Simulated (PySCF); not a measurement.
## What settings do to a single point of [Tl(CCH)2]−

The sound run of [Tl(CCH)2]− (singlet) uses PySCF 2.14.0, RKS BP86, Tl def2-SVP with ECP60, C def2-SVP, H def2-SVP; non-relativistic Hamiltonian with scalar-relativistic core potentials where named; density fitting; no spin-orbit coupling, grid (50, 194), threshold 1e-8 Eh and 55 cycles, at the relaxed geometry:

```xyz
7

Tl   -1.4077   -1.2575    0.0000
C    -0.1983   -0.1771    1.8312
C     0.2331    0.2082    2.9349
H     0.6348    0.5671    3.8761
C    -0.1983   -0.1771   -1.8312
C     0.2331    0.2082   -2.9349
H     0.6348    0.5671   -3.8761
```

There Tl1 has a Mulliken charge of -0.03 e and the dipole about the centre of mass is 4.40 D. Each run below changes one thing and starts from free metal ions and neutral atoms unless it says otherwise; with 55 cycles, smearing, a level shift and second-order steps follow where DIIS fails, and their cycles count. Energy shifts count from the sound run.

| change | outcome | cycles | energy shift (eV) | largest force component (eV/Å) | charge on Tl1 (e) | dipole about the centre of mass (D) |
| --- | --- | --- | --- | --- | --- | --- |
| all coordinates × 0.94 | converged | 10 | 0.85 | 6.44 | -0.18 | 2.72 |
| charge changed by -3, spin kept, limit 93 cycles | refused | – | – | – | – | – |
| grid (15, 26) | converged | 12 | 3.28 | 1.07 | -0.03 | 4.34 |
| threshold 0.001 | converged | 7 | 0.0266 | 0.22 | -0.03 | 4.15 |

(1) How does the run with this change end: start from a density of up to 30 smeared cycles (not counted)?

Unsound on purpose, so not properties of the compound: grid (15, 26).

Forces carry noise of the integration grid, about 0.01 to 0.03 eV/Å.

## Answers

(1) outcome converged, cycles 8, energy shift (eV) 0.0000, largest force component (eV/Å) 0.01, charge on Tl1 (e) -0.03, dipole about the centre of mass (D) 4.40.

Time and hardware: 6 of the runs behind this (PySCF; inputs of 7 atoms) needed 2.5 to 65 s of wall time each (median 5.5 s), on 2 threads of Arm Neoverse V2. The hosts were shared with other jobs.
